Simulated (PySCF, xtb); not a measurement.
(1S)-1-cyclopropylethanol (C₅H₁₀O), SMILES C[C@H](O)C1CC1. The values are those of a single conformer.

Harmonic wavenumbers (cm⁻¹) from GFN2-xTB (xtb 6.7.1) at its own minimum, in rising order: 20, 207, 248, 269, 339, 409, 445, 552, 771, 805, 867, 934, 976, 1005, 1021, 1050, 1073, 1079, 1110, 1116, 1154, 1157, 1218, 1265, 1318, 1345, 1384, 1404, 1441, 1486, 1498, 1504, 2921, 3030, 3037, 3044, 3053, 3088, 3089, 3097, 3116, 3533.

Problem. What does PBE-D3(BJ)/def2-SVP (PySCF) give at its own minimum? (An estimate is asked for; the answer gives what the named calculation found.)

Solution. 68, 231, 247, 260, 328, 408, 444, 543, 725, 768, 811, 873, 913, 937, 996, 1003, 1022, 1029, 1080, 1095, 1140, 1143, 1207, 1243, 1310, 1335, 1346, 1367, 1381, 1418, 1420, 1448, 2968, 2972, 3056, 3059, 3066, 3079, 3080, 3147, 3159, 3674. Paired by order, the mean absolute difference is 35 cm⁻¹ and the zero-point energies are 87.9 and 86.9 kcal/mol.
